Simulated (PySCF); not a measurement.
A geometry optimisation, step by step.

Compound: Mo(OCMe2)(CO)5, C₈H₆MoO₆ (singlet state).
Bonds: Mo1–O2, Mo1–C12, Mo1–C14, Mo1–C16, Mo1–C18, Mo1–C20, O2–C3, C3–C4, C3–C5, C12–O13, C14–O15, C16–O17, C18–O19, C20–O21. Hydrogens: H6, H7, H8 on C4; H9, H10, H11 on C5.

Computed by this run: PBE0-D3(BJ)/def2-SVP geometry optimisation, gas phase, def2 core potentials past Kr in PySCF; density fitting, grid level 1; the optimiser is geomeTRIC in internal coordinates, started from a GFN2-xTB structure with every atom displaced at random (about 0.03 Å). 6 of its 14 geometries are shown. The frame can shift and turn from step to step; on so coarse a grid that alone can change the energy by a few meV, and forces under 0.02 eV/Å are noise.

Step 0: E = -22495.3897 eV, largest atomic force 7.324 eV/Å
```
atom  x, y, z in Å  |  force x, y, z in eV/Å
Mo1     0.663   -0.431   -1.379   -5.055   5.103   1.431
O2      0.348   -0.366    0.823   -0.713   0.138   0.069
C3     -0.438    0.156    1.615    3.181  -1.004   1.423
C4     -0.083   -0.069    3.102   -4.763   0.545  -1.054
C5     -1.529    1.029    1.212   -0.102   1.576   3.344
H6      0.049    0.880    3.597    0.420   0.699   0.327
H7     -1.075   -0.459    3.555    1.337   0.328  -0.312
H8      0.669   -0.770    3.263    1.715  -1.274   0.106
H9     -2.311    0.449    0.860   -1.970  -1.357  -1.308
H10    -1.198    1.748    0.509    0.340   0.858  -1.205
H11    -1.959    1.579    2.118    0.574  -0.556  -1.027
C12     0.924   -0.418   -3.294    0.399  -0.758  -3.430
O13     1.015   -0.435   -4.468   -0.123   0.235   2.601
C14     2.496   -0.403   -1.049    6.797  -1.492   0.056
O15     3.662   -0.497   -0.946   -2.253   0.673   0.137
C16    -1.336   -0.283   -1.718   -0.646  -0.815  -0.679
O17    -2.434   -0.282   -2.029   -0.383   0.329   0.109
C18     0.637    1.628   -1.464    0.604  -4.617   0.306
O19     0.711    2.722   -1.591    0.002   5.360  -0.507
C20     0.489   -2.303   -1.299    1.232  -4.688  -0.720
O21     0.513   -3.460   -1.348   -0.592   0.716   0.333
```

Step 3: E = -22496.9417 eV, largest atomic force 0.731 eV/Å
```
atom  x, y, z in Å  |  force x, y, z in eV/Å
Mo1     0.594   -0.359   -1.387   -0.035   0.083  -0.108
O2      0.358   -0.311    0.845    0.230  -0.150   0.188
C3     -0.371    0.182    1.692   -0.614   0.237  -0.317
C4     -0.172   -0.077    3.143    0.392  -0.084   0.044
C5     -1.530    1.054    1.296    0.061  -0.081  -0.118
H6      0.008    0.882    3.660    0.093  -0.068  -0.009
H7     -1.087   -0.487    3.588   -0.172  -0.089   0.000
H8      0.665   -0.773    3.298   -0.036   0.115   0.062
H9     -2.314    0.430    0.825    0.186   0.069   0.003
H10    -1.199    1.793    0.549   -0.056  -0.084   0.004
H11    -1.976    1.564    2.153   -0.062   0.109   0.135
C12     0.882   -0.443   -3.330   -0.048   0.001   0.361
O13     1.033   -0.476   -4.468    0.071  -0.030  -0.368
C14     2.613   -0.424   -1.101   -0.398   0.001   0.018
O15     3.746   -0.459   -0.985    0.629  -0.030   0.033
C16    -1.398   -0.323   -1.791    0.018   0.129   0.078
O17    -2.505   -0.298   -2.088   -0.125  -0.035  -0.044
C18     0.711    1.665   -1.524   -0.149   0.617  -0.063
O19     0.767    2.807   -1.656    0.037  -0.454   0.058
C20     0.518   -2.394   -1.325   -0.041   0.028   0.075
O21     0.472   -3.535   -1.323    0.020  -0.283  -0.033
```

Step 5: E = -22496.9651 eV, largest atomic force 0.239 eV/Å
```
atom  x, y, z in Å  |  force x, y, z in eV/Å
Mo1     0.586   -0.359   -1.381   -0.098   0.117   0.009
O2      0.356   -0.314    0.852    0.006  -0.042   0.029
C3     -0.385    0.192    1.684    0.035   0.023   0.039
C4     -0.175   -0.100    3.137   -0.104   0.011  -0.031
C5     -1.509    1.093    1.284    0.002   0.024   0.095
H6      0.042    0.836    3.676   -0.004   0.014  -0.003
H7     -1.103   -0.507    3.574    0.061   0.024  -0.024
H8      0.651   -0.807    3.274    0.020  -0.032  -0.007
H9     -2.283    0.484    0.790   -0.048  -0.016  -0.022
H10    -1.156    1.818    0.537    0.011   0.017  -0.019
H11    -1.960    1.615    2.139    0.022  -0.034  -0.052
C12     0.875   -0.464   -3.323    0.057  -0.037  -0.076
O13     1.036   -0.517   -4.463   -0.016  -0.001   0.103
C14     2.617   -0.412   -1.083    0.231  -0.048  -0.037
O15     3.757   -0.449   -0.974   -0.235   0.019  -0.012
C16    -1.413   -0.320   -1.779    0.049   0.004   0.009
O17    -2.522   -0.303   -2.074    0.009   0.004   0.012
C18     0.669    1.677   -1.540   -0.028  -0.129   0.008
O19     0.717    2.814   -1.681    0.010   0.051  -0.006
C20     0.521   -2.408   -1.292    0.022  -0.084  -0.011
O21     0.492   -3.553   -1.287   -0.001   0.116  -0.004
```

Step 8: E = -22496.9678 eV, largest atomic force 0.049 eV/Å
```
atom  x, y, z in Å  |  force x, y, z in eV/Å
Mo1     0.582   -0.363   -1.373    0.023  -0.019   0.001
O2      0.362   -0.317    0.862   -0.006  -0.001  -0.004
C3     -0.380    0.203    1.686   -0.003  -0.016  -0.003
C4     -0.195   -0.096    3.138    0.009  -0.004   0.004
C5     -1.486    1.122    1.276   -0.006   0.008  -0.014
H6      0.035    0.835    3.681   -0.001   0.002   0.003
H7     -1.134   -0.484    3.564    0.001   0.006  -0.002
H8      0.614   -0.823    3.282   -0.004   0.006  -0.001
H9     -2.268    0.530    0.772    0.010   0.001   0.009
H10    -1.113    1.843    0.533    0.000   0.001   0.004
H11    -1.935    1.649    2.126    0.002   0.003   0.000
C12     0.871   -0.500   -3.312   -0.010   0.005   0.008
O13     1.039   -0.579   -4.449    0.001  -0.006  -0.005
C14     2.620   -0.418   -1.110   -0.048   0.009   0.006
O15     3.759   -0.454   -1.027    0.038  -0.003  -0.001
C16    -1.416   -0.323   -1.752   -0.018  -0.004  -0.004
O17    -2.529   -0.302   -2.032    0.008   0.003   0.001
C18     0.656    1.665   -1.553    0.010   0.002   0.002
O19     0.700    2.801   -1.704   -0.001   0.007  -0.006
C20     0.527   -2.413   -1.271   -0.003   0.025  -0.001
O21     0.504   -3.556   -1.266   -0.001  -0.026  -0.001
```

Step 10: E = -22496.9680 eV, largest atomic force 0.035 eV/Å
```
atom  x, y, z in Å  |  force x, y, z in eV/Å
Mo1     0.572   -0.381   -1.368    0.016   0.000  -0.002
O2      0.359   -0.326    0.869   -0.030   0.015  -0.010
C3     -0.375    0.216    1.686    0.026   0.001   0.015
C4     -0.199   -0.074    3.142   -0.016  -0.004  -0.007
C5     -1.459    1.156    1.267   -0.008   0.007   0.009
H6      0.053    0.856    3.677    0.005   0.002  -0.001
H7     -1.149   -0.434    3.569    0.004   0.002  -0.001
H8      0.590   -0.820    3.294    0.005   0.001   0.002
H9     -2.254    0.576    0.771   -0.002  -0.001  -0.004
H10    -1.070    1.862    0.518    0.003  -0.001  -0.005
H11    -1.896    1.701    2.113    0.004  -0.001  -0.004
C12     0.857   -0.547   -3.305    0.006  -0.012  -0.003
O13     1.027   -0.651   -4.439   -0.009   0.009   0.003
C14     2.610   -0.431   -1.109    0.016  -0.009  -0.011
O15     3.751   -0.462   -1.033   -0.021   0.001   0.007
C16    -1.428   -0.335   -1.743   -0.007   0.000   0.005
O17    -2.542   -0.308   -2.019    0.008   0.000  -0.001
C18     0.658    1.644   -1.580   -0.004   0.000   0.019
O19     0.710    2.777   -1.752    0.002  -0.008  -0.009
C20     0.511   -2.430   -1.248    0.004  -0.012  -0.007
O21     0.487   -3.573   -1.239   -0.003   0.011   0.005
```

Step 13: E = -22496.9684 eV, largest atomic force under 0.02 eV/Å
```
atom  x, y, z in Å  |  force x, y, z in eV/Å
Mo1     0.567   -0.408   -1.363   -0.013   0.004  -0.002
O2      0.347   -0.324    0.870    0.002  -0.013  -0.001
C3     -0.374    0.237    1.685   -0.004   0.015  -0.003
C4     -0.192   -0.034    3.143    0.002   0.007   0.003
C5     -1.449    1.185    1.258    0.009  -0.008   0.004
H6      0.079    0.901    3.661    0.000  -0.001  -0.001
H7     -1.143   -0.373    3.584   -0.001   0.000   0.000
H8      0.590   -0.787    3.300   -0.002  -0.002   0.000
H9     -2.256    0.607    0.778   -0.003   0.003  -0.002
H10    -1.057    1.872    0.493    0.000   0.001  -0.002
H11    -1.872    1.751    2.097    0.000   0.002   0.000
C12     0.846   -0.583   -3.300    0.002  -0.003   0.000
O13     1.006   -0.688   -4.436    0.001   0.002  -0.001
C14     2.603   -0.474   -1.102    0.013   0.002  -0.001
O15     3.743   -0.511   -1.019   -0.004  -0.006   0.001
C16    -1.434   -0.347   -1.735    0.015   0.002   0.000
O17    -2.547   -0.311   -2.012   -0.012  -0.002   0.000
C18     0.671    1.614   -1.589   -0.001   0.002  -0.008
O19     0.734    2.744   -1.776    0.002  -0.003   0.005
C20     0.492   -2.456   -1.238   -0.005  -0.006   0.005
O21     0.460   -3.599   -1.226    0.000   0.002   0.001
```

Task: Summarise the path.

Result: The energy falls by 36.41 kcal/mol from step 0 to step 13; nine tenths of that is first reached at step 2. It falls at every step. The largest force goes from 7.324 to under 0.02 eV/Å. Among the bonds Mo1–C14 changes most, from 1.863 to 2.053 Å; the atoms move by 0.112 Å rms after alignment.

Task: Follow the three bonds and two angles with the largest change from start to end.

Result: 
```
step  E above end (kcal/mol)  largest force (eV/Å)  Mo1–C14 (Å)  Mo1–C20 (Å)  C5–H9 (Å)  C3–C4–H7 (°)  H9–C5–H10 (°)
   0                   36.41                 7.324        1.863        1.882      1.036         103.3          113.0
   1                    6.78                 2.833        1.983        1.988      1.083         105.5          111.7
   2                    2.96                 1.862        2.012        2.014      1.098         106.6          110.7
   3                    0.62                 0.731        2.040        2.037      1.107         110.4          107.6
   4                    0.18                 0.194        2.050        2.048      1.103         110.2          106.7
   5                    0.08                 0.239        2.054        2.053      1.101         109.8          106.6
   6                    0.03                 0.042        2.054        2.052      1.102         109.8          106.6
   7                    0.02                 0.040        2.055        2.052      1.103         109.9          106.5
   8                    0.01                 0.049        2.055        2.053      1.103         109.9          106.5
   9                    0.01                 0.032        2.055        2.053      1.103         109.9          106.5
  10                    0.01                 0.035        2.055        2.053      1.102         109.9          106.6
  11                    0.01                 0.040        2.054        2.053      1.102         109.9          106.6
  12                    0.00                 0.025        2.054        2.052      1.102         109.9          106.6
  13                    0.00            under 0.02        2.053        2.052      1.102         109.9          106.6
```

The cost below is that of the whole optimisation. Time: 4.8 min wall, 11 min CPU; peak memory 1.8 GiB. Hardware: 2 threads of an Intel Xeon 6975P-C (shared host).
